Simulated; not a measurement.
Dy3+, configuration [Xe] 4f8 6p1 (not the ground configuration). Method: Dirac Kohn-Sham, AM05, spin-unpolarised, spherical densities, finite nucleus; open shells fill j = l - 1/2 first; Fermi nuclear charge, rms radius 5.2218 fm; computed with a radial shooting solver on a logarithmic mesh with Libxc functionals.

Spin-orbit splittings of the eigenvalues, e(l+1/2) - e(l-1/2), with zeta = 2 splitting/(2l+1) and mean radii in bohr:

| shell | occ. | splitting (eV) | zeta (eV) | <r> j=l-1/2 | <r> j=l+1/2 |
|---|---|---|---|---|---|
| 2p | 6 | 799.0 | 532.7 | 0.07441 | 0.08147 |
| 3p | 6 | 165.8 | 110.6 | 0.2240 | 0.2373 |
| 3d | 10 | 36.23 | 14.49 | 0.2098 | 0.2139 |
| 4p | 6 | 37.50 | 25.00 | 0.5389 | 0.5691 |
| 4d | 10 | 6.847 | 2.739 | 0.5991 | 0.6096 |
| 4f | 8 | 1.011 | 0.2890 | 0.7599 | 0.7691 |
| 5p | 6 | 5.667 | 3.778 | 1.374 | 1.457 |
| 5d | 0 | 0.6053 | 0.2421 | 1.947 | 1.982 |
| 5f | 0 | 0.02418 | 0.006910 | 4.195 | 4.209 |
| 6p | 1 | 0.9733 | 0.6489 | 3.343 | 3.491 |

The calculation behind this took 0.19 s of wall time on one thread (processor not recorded).
